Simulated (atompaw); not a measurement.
# Building the PAW (atompaw) potential for Ir (Z = 77) (PBE, scalar-relativistic).

```json
{
 "Element": "iridium (Ir)",
 "Generator": "atompaw 4.2.0.5",
 "Type": "PAW",
 "Functional": "PBE",
 "Relativity": "scalar-relativistic",
 "Frozen core": "[Kr] 4d10",
 "Valence charge": "31",
 "Reference configuration": "4f14 5s2 5p6 5d8 6s1 6p0",
 "Partial waves": "5s (bound): rc 1.55 bohr; 6s (bound): rc 1.85 bohr; 5p (bound): rc 1.40 bohr; 6p (bound, empty): rc 1.85 bohr; 5d (bound): rc 1.45 bohr; 5d channel at 1.65 Ry: rc 1.85 bohr; 4f (bound): rc 1.15 bohr; 4f channel at -0.3 Ry: rc 1.15 bohr",
 "Local potential": "bessel scheme, radius 1.60 bohr",
 "Core correction": "smooth core density matched at 1.85 bohr",
 "Augmentation charge": "besselshape compensation charge, radius 1.65 bohr; PAW radius 1.85 bohr; waves and projectors: custom polynom2 7 10 vanderbiltortho"
}
```

All-electron outer shells of the reference configuration (PBE, scalar-relativistic, ld1.x):

| shell | level (eV) | outermost node (bohr) | outermost maximum (bohr) |
| --- | --- | --- | --- |
| 4p | -494.21 | 0.23 | 0.42 |
| 4d | -288.33 | 0.21 | 0.42 |
| 5s | -95.43 | 0.50 | 0.89 |
| 4f | -59.54 | – | 0.39 |
| 5p | -52.30 | 0.54 | 1.01 |
| 6s | -5.55 | 1.17 | 2.44 |
| 5d | -5.42 | 0.59 | 1.31 |
| 6p | -0.91 | 1.40 | 3.74 |

What the tests gave:

```json
{
  "Lowest eigenvalue of the overlap operator": "0.72 (s channel)",
  "Overlap eigenvalues printed by atompaw (projector basis)": "0.000468, 0.535, 0.931, 12.9, 15.3, 191, 325, 2.27e+05",
  "Share of each valence orbital outside the PAW sphere": "5s 1 %, 6s 88 %, 5p 5 %, 6p 98 %, 5d 38 %, 4f 0 %"
}
```

A Bessel basis up to 400 Ry misses an occupied level by 0.19 Ry, so cutoffs and ghosts were not judged.

Generation and tests took about 14 s on one core of a shared server CPU.
